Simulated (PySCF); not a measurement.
A GIAO shielding run with PySCF (density fitting, non-relativistic, gas phase) on SMILES C[SiH2]N(C(C)C)C(C)C, C7H19NSi:

```
$ OMP_NUM_THREADS=1 python probes_run.py task.json out

{"job": {"kind": "nmr", "xc": "PBE0", "basis": "pcSseg-1"}, "charge": 0, "multiplicity": 1}
C      2.220696    -0.711545    -2.499641
Si     1.243463    -1.455955    -1.075182
N      0.117101    -0.350709    -0.342727
C     -1.318870    -0.356671    -0.604486
C     -2.016742    -1.563807     0.018442
C     -1.631206    -0.235136    -2.094653
C      0.656035     0.705776     0.507070
C      0.114293     0.642332     1.933664
C      0.492271     2.098238    -0.102382
H      2.973867    -1.421723    -2.877296
H      1.551469    -0.441458    -3.331390
H      2.746553     0.201541    -2.178242
H      2.222071    -1.901227    -0.029058
H      0.489186    -2.648922    -1.571285
H     -1.733708     0.542880    -0.118378
H     -3.108048    -1.512600    -0.122978
H     -1.808312    -1.617617     1.096798
H     -1.662173    -2.500244    -0.440355
H     -1.248600    -1.108131    -2.648811
H     -1.164761     0.666959    -2.517746
H     -2.716440    -0.182545    -2.274259
H      1.743882     0.516607     0.574810
H      0.595124     1.398153     2.573786
H      0.296970    -0.350777     2.369869
H     -0.970878     0.830902     1.959843
H      0.943721     2.137903    -1.105005
H     -0.569935     2.374154    -0.199154
H      0.974007     2.863929     0.525436
```

Hardware: 1 thread of an Arm Neoverse N1, shared host. The job also computes population analyses, field gradients.

Task: How large is the calculation?

Result: 82 electrons, 255 basis functions and 1336 auxiliary functions.

Task: How long does it take, and how much memory does it need?

Result: 2.2 min of wall time, with 13 SCF cycles and 4 response iterations; peak memory 1.3 GiB. Times on a shared host scatter by some tens of per cent.

Task: And these other runs on the same molecule and hardware: GIAO shielding at B3LYP/pcSseg-1?

Result: B3LYP/pcSseg-1: 255 functions, 2.1 min.
